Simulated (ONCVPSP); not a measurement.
tin: ONCV pseudisation with PBE, scalar-relativistic reference atom.

Sn (Z = 50), optimised norm-conserving Vanderbilt (ONCV), made with ONCVPSP 4.0.1 (PBE, scalar-relativistic). Core [Ar] 3d10, reference 4s2 4p6 4d10 5s1.75 5p2.25. Waves: 4s+5s: rc 1.05 bohr, ncon 4, nbas 8, qcut 12.6 1/bohr, 2 projectors; 4p+5p: rc 1.35 bohr, ncon 3, nbas 6, qcut 9.6 1/bohr, 3 projectors, debl 3.3 Ha; 4d: rc 1.45 bohr, ncon 4, nbas 9, qcut 10 1/bohr, 1 projector; f scattering state at 0.19 Ha: rc 1.45 bohr, ncon 3, nbas 7, qcut 8.3 1/bohr, 2 projectors, debl 1.1 Ha. Local part: polynomial inside 0.70 bohr (lpopt 1, dvloc0 6 Ha). Core correction: Teter function fitted to the true core (icmod 2), fcfact 0.4.

All-electron outer shells of the reference configuration (PBE, scalar-relativistic, ld1.x):

```
shell  level (eV)  outermost node (bohr)  outermost maximum (bohr)
   3p     -699.21                   0.14                      0.30
   3d     -473.82                      –                      0.25
   4s     -134.33                   0.40                      0.74
   4p      -90.10                   0.41                      0.79
   4d      -26.22                   0.39                      0.88
   5s      -10.77                   0.98                      2.01
   5p       -3.86                   1.09                      2.55
```

Task: Is a potential produced?

Result: No. ONCVPSP 4.0.1 stopped with "ERROR pspot: first pseudo wave function has node, program will stop": the optimised pseudo-wave of the first projector has a node, so the radial equation cannot be inverted for a potential. It happened in the s channel.

Time and hardware: the ONCVPSP run behind this lasted 0.17 s of wall time on one thread (processor not recorded).
